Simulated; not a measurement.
Consider the redistribution: `[F][Al]([F])[SiH3]` + `[AlH2][S][SiH3]` → `[F][Al]([F])[S][AlH2]` + disilane.

Gas-phase electronic energies from the program, PBE0-D4/def2-TZVP geometries. CCSD(T)/CBS adds triple-zeta CCSD(T) − MP2 to the extrapolated MP2 energy (def2 sets, frozen cores). DFT in def2-TZVPP. One conformer a species, not always the lowest. Close contacts that the SMILES don't draw, and that count in the energies: Al···F 1.99 Å in `[F][Al]([F])[S][AlH2]`.

`[F][Al]([F])[SiH3]`:

```xyz
7

F     2.189    1.476    0.036
Al    0.926    0.685    0.728
F     0.814    0.748    2.367
Si   -0.719   -0.533   -0.584
H    -0.720   -1.964   -0.180
H    -0.417   -0.439   -2.036
H    -2.074    0.027   -0.332
```

`[AlH2][S][SiH3]`:

Cartesian coordinates in Å:
```
Al 1.773 -0.033 -0.533
S 0.635 0.413 1.271
Si -1.332 0.055 0.504
H 0.980 -0.464 -1.833
H 3.343 0.099 -0.447
H -2.275 0.313 1.619
H -1.482 -1.349 0.045
H -1.642 0.966 -0.626
```

`[F][Al]([F])[S][AlH2]`:

Z-matrix (Å, degrees):
```
Al
F 1 1.989
S 1 2.313 2 86.2
Al 1 2.763 2 38.5 3 -0.0
H 1 1.579 2 103.4 3 114.3
H 1 1.579 2 103.4 3 -114.3
F 4 1.628 1 161.5 2 0.0
```

`[SiH3][SiH3]`:

Cartesian coordinates in Å:
```
Si -1.072 0.009 -0.468
Si 1.072 -0.009 0.468
H -1.701 1.345 -0.288
H -1.002 -0.292 -1.923
H -1.930 -1.013 0.189
H 1.002 0.296 1.922
H 1.931 1.011 -0.192
H 1.700 -1.346 0.291
```

| species | ωB97X-V energy (Eh) |
| --- | --- |
| `[F][Al]([F])[SiH3]` | -733.51669 |
| `[AlH2][S][SiH3]` | -933.05098 |
| `[F][Al]([F])[S][AlH2]` | -1084.09259 |
| `[SiH3][SiH3]` | -582.50026 |

Task: Work out ΔE.

Result: ΔE = (-1084.09259) + (-582.50026) − (-733.51669) − (-933.05098) = -0.02518 Eh = -66.1 kJ/mol. CCSD(T)/CBS gives -67.2 kJ/mol.

Largest T1 diagnostic among the species: 0.014.

From BLYP to BHLYP (50 % exact exchange), in def2-TZVPP and without D4, ΔE moves by −8.7 kJ/mol. At CCSD(T), def2-SVP lies −20.0 kJ/mol from the extrapolated value and def2-TZVPP −0.4 kJ/mol.

Wall times of runs on species here (7 to 8 atoms): CCSD(T)/def2-SVP single point (4 runs), 0.6 to 3.8 s each; PBE0-D4/def2-TZVPP single point (4 runs), 1.5 to 4.7 s each; wB97X-V/def2-TZVPP single point (4 runs), 4 to 14 s each; PBE0-D4/def2-TZVP relaxation (4 runs), 6 to 48 s each; CCSD(T)/def2-TZVPP single point (4 runs), 6.5 s to 2 min each; PBE0-D4/def2-TZVP vibrational analysis (4 runs), 20 s to 2.5 min each. They ran on 2 threads of Arm Neoverse V1 or Intel Xeon at 2.8 GHz (where recorded). Some hosts were shared, and the program was a development build.
